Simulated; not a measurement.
A set of 12 reactions (isomerisation), with CCSD(T)/CBS values in kJ/mol:

```csv
reaction,ΔE
`O[SiH2]S[SiH3]` → `O[SiH2][SiH2]S`,80.6
`O=CC(O)[SiH3]` → `C1OC[SiH2]O1`,-108.7
`C=C[SiH2]O[SiH2]F` → `C=C[SiH](F)O[SiH3]`,-3.5
`B[SiH2][SiH](C)F` → `B[Si](C)(F)[SiH3]`,9.5
`CB[NH][AlH2]` → `[BH2][Al]([CH3])[NH2]`,158.4
`F[SiH2]O[SiH2]Cl` → `O[SiH](F)[SiH2]Cl`,132.7
`N=C(F)CO` → `FC1NCO1`,69.2
`OC[CH2][SnH3]` → `CC[O][SnH3]`,-38.1
`CB[SiH](F)F` → `BC(F)[SiH2]F`,232.0
`CC(C)=CCl` → `C=CCCCl`,17.8
`CC1(S)[SiH2]C1=S` → `C#CSS[SiH2]C`,-104.0
`[CH3][Al]1[NH][SiH]1C` → `C=C([SiH3])[NH][AlH2]`,118.0
```

Gas-phase electronic energies from the program, PBE0-D4/def2-TZVP geometries. CCSD(T)/CBS adds triple-zeta CCSD(T) − MP2 to the extrapolated MP2 energy (def2 sets, frozen cores). This one scheme is used for every species. DFT in def2-TZVPP. B3LYP here is the variant with VWN-RPA as its local correlation; programs differ in this. Elements past krypton have def2 core potentials. For Sn outer-core shells are correlated without core-valence functions, which leaves a few kJ/mol of doubt a bond. Each species was taken in one conformer, which may not be the lowest. Close contacts that the SMILES don't draw, and that count in the energies: H···Al 1.95 Å in `CB[NH][AlH2]`.

(1) Give the mean, mean absolute and largest difference (level minus CCSD(T)/CBS, kJ/mol) for: r2SCAN-D4, ωB97M-V, B2PLYP, PBE, r2SCAN, PBE0, B3LYP, HF/def2-TZVPP, MP2/def2-TZVPP, SCS-MP2/def2-TZVPP, CCSD/def2-TZVPP, CCSD(T)/def2-TZVPP, SCS-MP2/def2-QZVPP, MP2/CBS(def2). (Best estimate.)

The largest T1 diagnostic in the set is 0.016, for `CC1(S)[SiH2]C1=S` (customary mark 0.02).

CCSD(T)/CBS is a level of theory with its own doubt, and the functionals carry their triple-zeta basis error, so these figures describe this set and don't rank the functionals.

Answers

(1) The program gave:
```tsv
level	mean	mean absolute	largest
r2SCAN-D4	2.0	6.1	11.2
ωB97M-V	-0.4	2.7	-12.1
B2PLYP	-0.1	3.5	7.2
PBE	0.2	10.9	-30.5
r2SCAN	2.0	6.1	12.5
PBE0	0.1	8.0	-19.3
B3LYP	-2.0	5.9	13.2
HF/def2-TZVPP	-6.8	12.7	-42.5
MP2/def2-TZVPP	4.0	4.6	9.1
SCS-MP2/def2-TZVPP	0.7	3.3	12.8
CCSD/def2-TZVPP	-0.8	2.2	-5.7
CCSD(T)/def2-TZVPP	0.4	2.3	7.1
SCS-MP2/def2-QZVPP	0.6	3.6	12.8
MP2/CBS(def2)	3.6	4.3	10.0
```

Wall-clock times of runs on species here (9 to 13 atoms): PBE0-D4/def2-TZVPP single point (24 runs), 1.8 to 6 s each on 2 to 4 threads, plus one NVIDIA H100 GPU for 4 of the runs; wB97M-V/def2-TZVPP single point (24 runs), 3.7 to 23 s each on 2 to 4 threads, plus one NVIDIA H100 GPU for 4 of the runs; PBE0-D4/def2-TZVP relaxation (24 runs), 11 s to 2.4 min each on 2 to 4 threads, plus one NVIDIA H100 GPU for 4 of the runs; CCSD(T)/def2-QZVPP single point, 3.9 min on one NVIDIA H100 GPU, with 3 threads. They ran on various AMD EPYC, Arm Neoverse and Intel Xeon processors (where recorded). Some hosts and some GPUs were shared with other jobs. The program was a development build.
